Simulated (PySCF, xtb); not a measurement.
C2H2ClF, SMILES C=C(F)Cl.

Harmonic wavenumbers (cm⁻¹) from GFN2-xTB (xtb) at its own minimum, in rising order: 332, 388, 481, 652, 700, 852, 923, 1104, 1343, 1701, 3135, 3187.

Problem. What does PBE-D3(BJ)/def2-SVP in PySCF give at its own minimum? (An estimate is asked for; the answer gives what the named calculation found.)

Solution. 366, 425, 527, 679, 690, 786, 923, 1179, 1328, 1679, 3120, 3236. Paired by order, the mean absolute difference is 33 cm⁻¹ and the zero-point energies are 21.2 and 21.4 kcal/mol.
